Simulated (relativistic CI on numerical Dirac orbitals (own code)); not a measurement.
# Energy levels of Lv94+

Method of calculation: Dirac-Coulomb-Breit CI, separate exchange-only KLI orbitals for each configuration, model QED, unscaled Slater integrals (own radial code, finite nucleus).

Configurations in the expansion (outside the closed core [Ne]): 3s2 3p6 3d4, 3s2 3p5 3d5, 3s2 3p4 3d6, 3s 3p6 3d5, 3p6 3d6, 3s2 3p6 3d3 4s, 3s 3p5 3d6, 3s2 3p6 3d3 4p, 3s2 3p6 3d3 4d, 3s2 3p4 3d5 4s, 3s2 3p5 3d4 4s, 3s2 3p6 3d3 4f, 3s2 3p6 3d2 4s2, 3s2 3p4 3d5 4p, 3s2 3p5 3d4 4p, 3s2 3p6 3d2 4s 4p, 3s2 3p6 3d2 4s 4d, 3s2 3p5 3d3 4s2, 3s2 3p6 3d3 5s, 3s2 3p6 3d2 4p2, 3s2 3p6 3d3 5p, 3s2 3p6 3d2 4p 4d, 3s2 3p5 3d3 4s 4p, 3s 3p6 3d4 4s, 3s2 3p6 3d3 5d, 3s2 3p6 3d3 5g, 3s 3p6 3d3 4s2, 3s2 3p6 3d3 6s. Levels of other configurations are missing.

| No. | Configuration | Term | J | E (eV) | % | Landé g |
| --- | --- | --- | --- | --- | --- | --- |
| 41 | 3s2 3p6 3d4 | 5D | 3 | 1765.15 | 42 | 1.228 |
| 42 | 3p5 3d5(4P) | 3D° | 2 | 1765.90 | 32 | 1.113 |
| 43 | 3s2 3p6 3d4 | 3H | 6 | 1770.33 | 58 | 1.064 |
| 44 | 3p5 3d5(2F) | 3D° | 1 | 1770.51 | 36 | 0.889 |
| 45 | 3s2 3p6 3d4 | 3G | 5 | 1772.63 | 64 | 1.108 |
| 46 | 3s2 3p6 3d4 | 3D | 1 | 1775.75 | 37 | 1.093 |
| 47 | 3p5 3d5(2G) | 3F° | 2 | 1779.64 | 23 | 1.138 |
| 48 | 3p5 3d5(2F) | 1F° | 3 | 1787.98 | 18 | 1.135 |
| 49 | 3p5 3d5(2F) | 3G° | 5 | 1788.95 | 39 | 1.067 |
| 50 | 3s2 3p6 3d4 | 3F | 2 | 1790.85 | 45 | 1.015 |
| 51 | 3s2 3p6 3d4 | 3D | 3 | 1792.75 | 36 | 1.057 |
| 52 | 3p5 3d5(2D) | 3P° | 0 | 1798.14 | 57 |  |
| 53 | 3p5 3d5(2G) | 3F° | 4 | 1798.74 | 31 | 1.087 |
| 54 | 3p5 3d5(2D) | 3D° | 2 | 1800.40 | 37 | 1.139 |
| 55 | 3s2 3p6 3d4 | 1S | 0 | 1807.03 | 56 |  |
| 56 | 3p5 3d5(2F) | 3D° | 1 | 1807.89 | 24 | 1.200 |
| 57 | 3s2 3p6 3d4 | 1G | 4 | 1819.63 | 57 | 1.030 |
| 58 | 3p5 3d5(2D) | 3P° | 1 | 1819.64 | 40 | 1.019 |
| 59 | 3p5 3d5(2D) | 3F° | 3 | 1820.96 | 34 | 1.037 |
| 60 | 3p5 3d5(2D) | 3F° | 3 | 1821.59 | 29 | 1.037 |
| 61 | 3s2 3p6 3d4 | 3F | 3 | 1822.77 | 62 | 1.034 |
| 62 | 3p5 3d5(2H) | 1G° | 4 | 1823.74 | 28 | 1.006 |
| 63 | 3s2 3p6 3d4 | 3P | 1 | 1825.67 | 83 | 1.330 |
| 64 | 3p5 3d5(2F) | 3D° | 2 | 1826.08 | 30 | 1.096 |
| 65 | 3p5 3d5(2D) | 3P° | 0 | 1826.75 | 77 |  |
| 66 | 3s2 3p6 3d4 | 1D | 2 | 1827.63 | 44 | 1.093 |
| 67 | 3p5 3d5(2D) | 3F° | 3 | 1835.69 | 29 | 1.020 |
| 68 | 3p5 3d5(2D) | 3D° | 1 | 1839.23 | 27 | 1.238 |
| 69 | 3p5 3d5(2D) | 3D° | 2 | 1842.32 | 31 | 1.046 |
| 70 | 3p4(3P) 3d6(3F) | 5G | 6 | 2282.31 | 37 | 1.225 |
| 71 | 3p5 3d5(6S) | 7P° | 4 | 2290.15 | 39 | 1.335 |
| 72 | 3p5 3d5(4D) | 5F° | 5 | 2300.06 | 43 | 1.228 |
| 73 | 3p5 3d5(4G) | 5G° | 6 | 2300.34 | 29 | 1.156 |
| 74 | 3p4(3P) 3d6(1D) | 3F | 4 | 2300.87 | 32 | 1.233 |
| 75 | 3p5 3d5(4G) | 5H° | 7 | 2302.91 | 50 | 1.123 |
| 76 | 3p5 3d5(2I) | 3K° | 8 | 2306.89 | 100 | 1.091 |
| 77 | 3p5 3d5(2D) | 3D° | 3 | 2309.53 | 22 | 1.338 |
| 78 | 3p5 3d5(4G) | 3F° | 2 | 2310.56 | 28 | 1.027 |
| 79 | 3p4(3P) 3d6(3P) | 3P | 2 | 2317.17 | 24 | 1.216 |
| 80 | 3p5 3d5(4G) | 3H° | 6 | 2318.31 | 45 | 1.118 |
| 81 | 3p5 3d5(4D) | 5P° | 1 | 2321.75 | 46 | 1.575 |
| 82 | 3p5 3d5(2F) | 3F° | 3 | 2322.23 | 43 | 1.148 |
| 83 | 3p5 3d5(4G) | 3H° | 5 | 2324.42 | 35 | 1.138 |
| 84 | 3p5 3d5(4D) | 5D° | 4 | 2324.61 | 29 | 1.205 |
| 85 | 3p5 3d5(2I) | 3I° | 7 | 2325.29 | 64 | 1.064 |
| 86 | 3s2 3p5 3d5 | 3F° | 4 | 2326.52 | 25 | 1.101 |
| 87 | 3p4(1D) 3d6(3F) | 3G | 5 | 2327.07 | 32 | 1.210 |
| 88 | 3p5 3d5(2I) | 1H° | 5 | 2332.25 | 37 | 1.042 |
| 89 | 3p5 3d5(4P) | 3P° | 0 | 2332.56 | 70 |  |
| 90 | 3p5 3d5(2G) | 3F° | 2 | 2337.11 | 39 | 0.966 |
| 91 | 3p5 3d5(4F) | 5G° | 6 | 2338.06 | 47 | 1.132 |
| 92 | 3p5 3d5(4P) | 5D° | 3 | 2338.44 | 26 | 1.206 |
| 93 | 3p4(1D) 3d6(3F) | 3D | 3 | 2339.56 | 30 | 1.213 |
| 94 | 3p5 3d5(4D) | 5F° | 2 | 2341.16 | 24 | 1.182 |
| 95 | 3p5 3d5(2D) | 3F° | 4 | 2349.32 | 27 | 1.093 |
| 96 | 3p5 3d5(2F) | 3D° | 2 | 2352.42 | 19 | 1.209 |
| 97 | 3p5 3d5(4F) | 5F° | 5 | 2354.04 | 30 | 1.118 |
| 98 | 3p5 3d5(2D) | 3P° | 1 | 2354.22 | 41 | 0.995 |
| 99 | 3p4(1S) 3d6(3F) | 3F | 4 | 2355.77 | 33 | 1.200 |
| 100 | 3p5 3d5(2D) | 3F° | 3 | 2356.13 | 24 | 1.033 |
| 101 | 3p5 3d5(2F) | 3F° | 4 | 2358.01 | 26 | 1.063 |
| 102 | 3p5 3d5(4F) | 5D° | 1 | 2366.90 | 41 | 1.195 |
| 103 | 3p5 3d5(2D) | 3P° | 0 | 2369.05 | 81 |  |
| 104 | 3p5 3d5(2F) | 3G° | 5 | 2369.89 | 47 | 1.115 |
| 105 | 3p5 3d5(2H) | 3G° | 3 | 2370.09 | 27 | 1.040 |
| 106 | 3p5 3d5(4P) | 3D° | 2 | 2371.14 | 28 | 1.209 |
| 107 | 3s2 3p6 3d4 | 3F | 4 | 2371.79 | 44 | 1.159 |
| 108 | 3p5 3d5(2H) | 3H° | 4 | 2373.24 | 33 | 1.003 |
| 109 | 3p4(1S) 3d6(3F) | 3F | 4 | 2375.21 | 34 | 1.194 |
| 110 | 3p5 3d5(2G) | 3H° | 6 | 2375.85 | 79 | 1.123 |

Energies count from the lowest computed level; ° marks odd parity. Percentages are summed over parent terms; the parents shown are those of the largest component, closed shells are left out there.

The mean weight of the leading LS term, summed over parents, in these 70 levels is 40 %, and that of the leading jj configuration (from the same eigenvectors) 100 %, so jj coupling describes them better and the LS labels are nominal.

At this charge energies of transitions that change n are usually good to better than 1 %, and those within a shell (Δn = 0) to a few per cent.

LS names give the leading component of a level, which can be under half, so a name can repeat, a term be missing and a line seem to break the LS rules.

Timing: the run behind this took 27 s on one thread (processor not recorded).
